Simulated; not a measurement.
Breaking the Ge1–Cl3 bond in ClFGeH2 (SMILES [F][GeH2][Cl]) (multiplicity 1 held, fragments rigid). Energies count from the point at 2.151 Å.
Geometry at that point (charge 0, multiplicity 1):
```xyz
5

Ge    -0.487    -0.288     0.042
F     -1.170     1.314     0.034
Cl     1.644    -0.041    -0.108
H     -0.826    -0.911     1.396
H     -0.999    -0.997    -1.212
```

R- and RO- levels are restricted; in cc, def2 and unpolarised 6-31G sets they are followed outwards from rest. U- levels take the lowest unrestricted solution at each point, which mixes spins at long bonds. Active spaces are followed from a long bond inwards. Of the coupled-cluster curves, these end over 12 kcal/mol above U-CCSD(T), on another limit or by the restricted method's failure: R-CCSD/def2-SVP. Levels need not reach the same state.

Cores are frozen in the correlated methods. Filled d and f shells under p-block atoms count as core.

Codes used: the program. Each number belongs to the level named beside it.

Energies in kcal/mol.

```tsv
R (Å)	R-MP2/def2-SVP	R-SCS-MP2/def2-SVP	R-CCSD/def2-SVP	U-CCSD/def2-SVP	R-CCSD(T)/def2-SVP	FIC-MRCISD+Q on CASSCF(6,4)/def2-SVP
1.721	74.4	75.2	75.1	75.1	75.4	75.3
1.936	12.5	12.9	12.8	12.8	13.0	13.0
2.151	0.0	0.0	0.0	0.0	0.0	0.0
2.366	8.0	7.6	7.6	7.6	7.3	7.4
2.581	23.4	22.7	22.7	22.7	22.1	22.1
2.904	49.1	47.8	47.4	47.6	46.1	45.8
3.226	72.0	70.3	69.1	69.8	66.4	65.8
3.764	100.8	98.3	94.4	88.8	86.0	85.9
4.302	117.7	114.1	107.2	92.8	85.2	92.7
4.947	125.0	119.4	113.1	93.6	70.2	94.6
5.807	121.0	112.2	115.3	93.8	56.4	94.9
6.882	106.7	93.7	115.9	93.9	53.5	94.9
```

Doubts at one or more of the structures used: a restricted determinant that unrestricted orbitals would lower (R-MP2/def2-SVP, R-SCS-MP2/def2-SVP, R-CCSD/def2-SVP, R-CCSD(T)/def2-SVP); other coupled-cluster roots lie near (R-CCSD/def2-SVP, R-CCSD(T)/def2-SVP); T1 above 0.05 (R-CCSD/def2-SVP, U-CCSD/def2-SVP, R-CCSD(T)/def2-SVP); a spin-contaminated determinant (U-CCSD/def2-SVP); active orbitals that take no part (FIC-MRCISD+Q on CASSCF(6,4)/def2-SVP).
